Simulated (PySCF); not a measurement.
Isomers of C9H8O. Method used: PBE0-D3(BJ)/def2-SVP geometry optimisation, gas phase in PySCF 2.14.0. Energies are electronic, without zero-point or thermal terms, for one conformer each. No frequencies were run at this level. Point groups hold within 0.08 Å.

Question: Rank from lowest to highest electronic energy at this level (kJ/mol).
A. `[CH2:1]=[CH:2][c:3]1[cH:4][cH:5][c:6]([OH:7])[c:8]2[c:9]1[CH2:10]2` with C1–C2–C3–C4 180°, C5–C6–O7–H 180°
B. `[CH3:1][C:2]#[C:3][c:4]1[cH:5][cH:6][cH:7][c:8]([OH:9])[cH:10]1` with C7–C8–O9–H 180°
C. `[CH2:1]=[CH:2][c:3]1[cH:4][cH:5][c:6]([CH:7]=[O:8])[cH:9][cH:10]1` with C1–C2–C3–C4 180°, C5–C6–C7–O8 0°
D. `[O:1]=[CH:2]/[CH:3]=[CH:4]/[c:5]1[cH:6][cH:7][cH:8][cH:9][cH:10]1` with O1–C2–C3–C4 -179°, C3–C4–C5–C6 1° (trans-cinnamaldehyde)
E. `[CH:1]#[C:2][c:3]1[cH:4][cH:5][c:6]([O:7][CH3:8])[cH:9][cH:10]1` with C5–C6–O7–C8 0° (4-ethynylanisole)
F. `C1(c2c(cccc2)CC1)=O` (1-indanone)
G. `[CH3:1][O:2][C:3]1=[CH:4][CH:5]=[CH:6][C:7]1=[C:8]1[CH:9]=[CH:10]1` with C1–O2–C3–C4 0°
H. `[CH2:1]=[CH:2][C:3](=[O:4])[c:5]1[cH:6][cH:7][cH:8][cH:9][cH:10]1` with C1–C2–C3–O4 0°, C2–C3–C5–C6 -179°

Answer: F (0.0), D (113.2), H (115.5), C (117.7), B (200.6), E (269.2), A (333.6), G (453.6).

As drawn, the lowest has an aromatic ring and a C=O bond, which the highest lacks; the highest has a three-membered ring and a C=C bond outside aromatic rings, which the lowest lacks. Neighbours about 10 kJ/mol apart or less (O=C/C=C/c1ccccc1 and C=CC(=O)c1ccccc1; C=CC(=O)c1ccccc1 and C=Cc1ccc(C=O)cc1) can change places with a better method, another conformer or zero-point energy.

```csv
SMILES,E (Eh),E rel (kJ/mol),dipole (D),point group,"A, B, C (MHz)"
O=C1CCc2ccccc21,-422.23388,0.0,3.37,Cs,"2563, 1267, 856.6"
O=C/C=C/c1ccccc1,-422.19075,113.2,4.36,–,"4892, 578.2, 517.1"
C=CC(=O)c1ccccc1,-422.18989,115.5,2.65,Cs,"3523, 844.4, 681.2"
C=Cc1ccc(C=O)cc1,-422.18906,117.7,3.44,Cs,"4795, 702.2, 612.5"
CC#Cc1cccc(O)c1,-422.15747,200.6,1.79,near Cs,"3186, 681.9, 563.7"
C#Cc1ccc(OC)cc1,-422.13135,269.2,2.11,Cs,"4864, 706.6, 619.4"
C=Cc1ccc(O)c2c1C2,-422.10683,333.6,1.36,–,"2990, 972.0, 737.2"
COC1=CC=CC1=C1C=C1,-422.06109,453.6,3.84,Cs,"1964, 1234, 761.6"
```

Time and hardware: 8 timed runs behind this (PBE0-D3(BJ)/def2-SVP geometry optimisation; inputs of 18 atoms) took 52 s to 3.9 min of wall time each (median 99 s), on one thread of Arm Neoverse V1 (where recorded). Some hosts were shared with other jobs.
